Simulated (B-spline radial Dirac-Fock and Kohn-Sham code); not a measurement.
Method: Dirac-Fock ΔSCF + Breit + QED. Computed with a B-spline atomic structure program. Free atoms and ions in their tabulated ground configurations, energies from the vacuum level.

**Question.** Order these levels by binding energy, lowest first.
A. Pt 2s
B. Br⁺ 1s
C. Ta²⁺ 2p1/2
D. Tm⁵⁺ 2p3/2
E. Rf 3p3/2
F. Fe⁵⁺ 1s

**Answer.** E (6035.8 eV), F (7219.2 eV), D (8728.4 eV), C (11160.2 eV), B (13494.5 eV), A (13895.2 eV).

**Question.** Order these levels by binding energy, lowest first.
A. Cf⁵⁺ 2p3/2
B. Th⁶⁺ 2p3/2
C. Md 2p1/2
D. U³⁺ 2s
E. Cm⁵⁺ 2p1/2
F. Ba³⁺ 1s

**Answer.** B (16375.3 eV), A (19981.8 eV), D (21794.5 eV), E (23724.7 eV), C (27441.9 eV), F (37474.8 eV).

**Question.** Order these levels by binding energy, lowest first.
A. Mo⁵⁺ 3d5/2
B. Dy⁶⁺ 4d3/2
C. Re⁵⁺ 5s
D. Lu 4p3/2
E. Fm³⁺ 5d5/2
F. Pm²⁺ 4s

**Answer.** C (158.7 eV), E (176.5 eV), B (264.2 eV), A (306.8 eV), F (359.6 eV), D (371.3 eV).

**Question.** Order these levels by binding energy, lowest first.
A. Os⁴⁺ 4f5/2
B. Pt⁴⁺ 5p3/2
C. Pd⁷⁺ 4d
D. Zr³⁺ 4s
E. Tl⁷⁺ 5p3/2
F. Rf²⁺ 6p1/2

**Answer.** F (75.19 eV), D (93.70 eV), A (110.7 eV), B (112.9 eV), C (118.8 eV), E (183.5 eV).
